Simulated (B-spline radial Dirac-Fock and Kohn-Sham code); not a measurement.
## Relativistic shifts of the levels of Bh⁹⁰⁺

System: Bh⁹⁰⁺ in the configuration [Ne] 3s2 3p5 (predicted ground configuration).

Both columns are ΔSCF binding energies of the configuration average from a B-spline atomic structure program: non-relativistic Hartree-Fock with a point nucleus, and Dirac-Fock with a finite nucleus and the Coulomb interaction alone, averaged over the two j levels with weights 2j+1.

```
shell  Hartree-Fock (eV)  Dirac-Fock (eV)  shift (eV)  shift (%)
   1s           146919.0         179302.3   +32383.34     +22.04
   2s            33231.3          42832.7    +9601.36     +28.89
   3s            13849.6          16818.8    +2969.29     +21.44
   3p            13591.0          14905.6    +1314.70      +9.67
```

Relativity binds 1s, 2s, 3s, 3p more strongly, among those listed most of all 2s in relative terms.

Values without a named source are computed, but for edge energies of neutral atoms, which are taken from tables.
